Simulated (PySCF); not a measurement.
Compound: C3H12OSi2.
Cartesian coordinates in Å at the GFN2-xTB level; atoms count from 1:
```xyz
18
C3H12OSi2 angstrom
C     -1.6413   -1.1713   -0.6080
C     -2.0004    0.2980   -0.4349
C     -0.9067    1.0935    0.2711
Si     0.7751    1.1009   -0.6294
Si     2.1315   -0.6601   -0.0022
O      3.6385   -0.4424   -0.5898
H     -2.4889   -1.7262   -1.0055
H     -1.3593   -1.6103    0.3470
H     -0.8062   -1.2835   -1.2957
H     -2.9299    0.3723    0.1380
H     -2.1882    0.7404   -1.4159
H     -1.2521    2.1226    0.3840
H     -0.7824    0.7007    1.2831
H      1.3953    2.4109   -0.3503
H      0.4990    1.1544   -2.0816
H      2.4387   -0.7538    1.4234
H      1.6519   -1.9780   -0.4535
H      3.8165   -0.3618   -1.5212
```

Level of theory: TDDFT CAM-B3LYP/def2-SVPD, vertical, gas phase, core orbitals frozen in the response in PySCF 2.14.0, density-fitted response routines.

Frontier orbitals with the atoms that hold most of them (Löwdin shares over 4%, at most four atoms; ? is withheld):

| orbital | ε (eV) | atoms |
| --- | --- | --- |
| HOMO-3 | -10.66 | Si4 21%, H14 15%, C3 12%, O6 10% |
| HOMO-2 | -10.32 | Si5 23%, O6 20%, H16 15%, H17 12% |
| HOMO-1 | -9.97 | C3 22%, Si4 20%, C2 12%, H14 9% |
| HOMO | -8.99 | ? |
| LUMO | ? | ? |
| LUMO+1 | 1.19 | Si4 22%, Si5 14%, C1 7%, H14 7% |
| LUMO+2 | 1.43 | Si4 30%, Si5 27%, H15 8%, H14 7% |

(1) Which atoms hold the HOMO, and with what shares?

(2) Which atoms hold the LUMO, and with what shares?

(3) What is the LUMO energy, and the HOMO–LUMO gap?

## Answers

(1) Si4 (bonded to C, Si and 2 H) 24%; Si5 (bonded to O, Si and 2 H) 22%; O6 (bonded to Si and H) 20%; C3 (bonded to C, Si and 2 H) 11%. By element: silicon 46%, oxygen 20%, carbon 11% or more.

(2) Si5 (bonded to O, Si and 2 H) 28%; O6 (bonded to Si and H) 17%; Si4 (bonded to C, Si and 2 H) 16%; H18 (bonded to O) 8%. By element: silicon 44%, oxygen 17%, hydrogen 8% or more.

(3) ε(LUMO) = 0.34 eV; the gap is 9.33 eV (0.3428 hartree).

**Question.** How does S1 compare with the orbital gap of 9.33 eV?

**Answer.** S1 is at 6.03 eV (f = 0.016), 3.30 eV below the gap, made of HOMO→LUMO (90%). 

Next come S2 at 7.08 eV (f 0.023), HOMO→LUMO+2 (89%); S3 at 7.20 eV (f 0.020), HOMO-2→LUMO (59%), HOMO-1→LUMO (23%); S4 at 7.41 eV (f 0.0075), HOMO→LUMO+1 (70%), HOMO-2→LUMO (12%); S5 at 7.52 eV (f 0.063), HOMO-1→LUMO (49%), HOMO-2→LUMO (14%), HOMO→LUMO+1 (10%).

Löwdin shares depend on the basis, the more so with diffuse functions.

Hardware: one thread of an Arm Neoverse N1, no GPU, on a shared host. Cost: 1.8 min of wall time (grids of density and orbitals included), 0.97 GiB resident at most.

One conformer stands for the species.

Without π bonds the low states are Rydberg-like; a valence basis with one diffuse set may place them up to an eV too high.
